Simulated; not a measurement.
```yaml
crystal:
  periodic: [false, false, false]
  atoms:
    - {symbol: C, position_ang: [-1.137944, 0.500446, 0.212671]}
    - {symbol: Si, position_ang: [0.368287, -0.275280, -0.483236]}
    - {symbol: O, position_ang: [1.355191, -0.874975, 0.671662]}
    - {symbol: F, position_ang: [1.114516, 0.855097, -1.332295]}
    - {symbol: H, position_ang: [-1.496280, 1.474546, -0.105075]}
    - {symbol: H, position_ang: [-1.767720, -0.003390, 0.939845]}
    - {symbol: H, position_ang: [0.102264, -1.410344, -1.389193]}
    - {symbol: H, position_ang: [1.553888, -0.323302, 1.429821]}
basis:
  gaussian: {orbitals: cc-pVDZ}
total_charge: -1
hamiltonian: {xc: {name: LC-wPBE}}
kpoints: {mp_grid: {grid: [2, 2, 2]}}
```

```sh
$ dft run in.yaml --threads 4 --pin off --events-out ev --progress --plain --max-ram 10444MiB
```

Shortened log:

```
Error: invalid value for `basis.gaussian`: such a run doesn't read kpoints; remove what it names
```

Problem. Something in this input is off. What?

Solution. The input holds a key that doesn't belong there. The input was rejected before any iteration.
